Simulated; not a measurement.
Input (B2GP-PLYP/def2-TZVPD):

Input:
```yaml
crystal:
  periodic: [false, false, false]
  atoms:
    - {symbol: Al, position_ang: [-0.00000000, -0.00000000, -0.53575021]}
    - {symbol: O, position_ang: [-0.00000000, -0.00000000, -2.24291911]}
    - {symbol: Cl, position_ang: [0.00000000, 0.00000000, 1.46518269]}
basis:
  gaussian:
    orbitals: def2-TZVPD
hamiltonian:
  xc: {name: B2GP-PLYP}
total_charge: 1
magnetization: {spin_polarized: true, initial_magnetization: 1}
correlation: {electrons: outside_noble_gas}
```

End of the output:

```
integrals: 0.12 GiB planned
791 factors; integrals over basis functions are off by at most 1.2e-3 eV
mean field: 0.62 GiB planned
mean field evaluation 1: about -21121.7147 eV, gradient 6.6e1 eV
mean field evaluation 2: about -21121.8220 eV, gradient 6.6e1 eV
mean field evaluation 4: about -21132.4111 eV, gradient 3.5e1 eV
mean field evaluation 8: about -21144.1343 eV, gradient 2.5e0 eV
mean field evaluation 16: about -21144.2135 eV, gradient 9.0e-3 eV
mean field evaluation 32: about -21144.2055 eV, gradient 5.7e-1 eV
mean field -21144.21352328 eV, -777.0355149178 hartree, gradient 1.7e-6 eV, S^2 0.755542; 2 other end points of the search recorded, 0 dependent functions left out
11 core orbitals not correlated
reference -21144.21363214 eV, -777.0355189184 hartree; 8, 7 occupied and 110, 111 virtual orbitals, 791 factors
second order -13.06350091 eV of doubles, -0.00000000 eV of singles
Total energy: -21148.91649247 eV, -777.2083458477 hartree
```
